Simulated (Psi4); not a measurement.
H$_{3}$BO (SMILES BO), singlet, geometry from GFN2-xTB.

Here is a job for Psi4.
```
memory 2 GB

molecule mol {
0 1
B    -0.440589   -0.544823    0.063087
H    -0.342800   -1.270403    0.978173
H    -1.267257   -0.704566   -0.765188
O     0.429648    0.454221    0.023073
H     0.375815    1.065317   -0.712999
}

set {
  basis def2-tzvp
  reference rhf
  freeze_core true
}

energy('mp3')
print_variables()
```

Task: What does this run give for the nuclear repulsion energy, total energy, MP2 correlation energy?

Result: 
| Item | Value |
|---|---|
| nuclear repulsion energy | 30.8093 Eh |
| total energy | -203.450708 Ry |
| MP2 correlation energy | -0.3410 Eh |
